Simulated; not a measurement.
One start relaxed at several levels (unnamed code in def2-TZVP with def2 ECPs; no orbitals frozen; PBE unrestricted, r2SCAN unrestricted, B3LYP (VWN5) unrestricted, PBE0 unrestricted, CCSD(T) unrestricted): RhH, multiplicity 1.

```xyz
2

Rh    -0.0222    -0.0233    -0.8629
H      0.0222     0.0233     0.8629
```
Charge 0, spin multiplicity 1.

CCSD(T) started from a stationary point reached with PBE0/def2-TZVP with def2 ECPs. Bonds are judged by distance (1.2 times the sum of covalent radii, 1.32 for bridging hydrogen, 1.5 where pieces are held stiffly; atoms across a flat four-ring of two O, N, S or halogen bridges, and doubly bridged s-block atoms, are not joined).

The multiplicity alone is fixed; the levels may sit in different spatial states.

| level | first stationary point | lowering from it (kcal/mol) | final structure | point group | Rh–H bonds (Å) | lowest mode (cm⁻¹) | rough cost (core-s, shared machine) |
|---|---|---|---|---|---|---|---|
| PBE | minimum | 0.0 | same bonds | C∞v | 1.542 | 2098 | 40 |
| r2SCAN | minimum | 0.0 | same bonds | C∞v | 1.536 | 2139 | 70 |
| B3LYP (VWN5) | minimum | 0.0 | same bonds | C∞v | 1.554 | 2047 | 30 |
| PBE0 | minimum | 0.0 | same bonds | C∞v | 1.546 | 2078 | 30 |
| CCSD(T) | minimum | 0.0 | same bonds | C∞v | 1.546 | 2067 | 200 (from a pre-relaxed start) |

Spin–orbit coupling is left out, which matters for heavy atoms.
PBE: At this level the state lies 4.32 kcal/mol above the end found at multiplicity 3.
PBE: With <S²> = 0.89, this M_S = 0 solution mixes singlet and triplet and is not a pure singlet.
r2SCAN: At this level the state lies 7.63 kcal/mol above the end found at multiplicity 3.
r2SCAN: With <S²> = 0.93, this M_S = 0 solution mixes singlet and triplet and is not a pure singlet.
B3LYP (VWN5): At this level the state lies 5.97 kcal/mol above the end found at multiplicity 3.
B3LYP (VWN5), PBE0: With <S²> = 0.90, this M_S = 0 solution mixes singlet and triplet and is not a pure singlet.
PBE0: At this level the state lies 6.60 kcal/mol above the end found at multiplicity 3.
CCSD(T): At this level the state lies 6.84 kcal/mol above the end found at multiplicity 3.
CCSD(T): With <S²> = 0.97 for the reference, this M_S = 0 solution mixes singlet and triplet and is not a pure singlet.
CCSD(T): Frozen orbitals beyond the core potentials: 0.
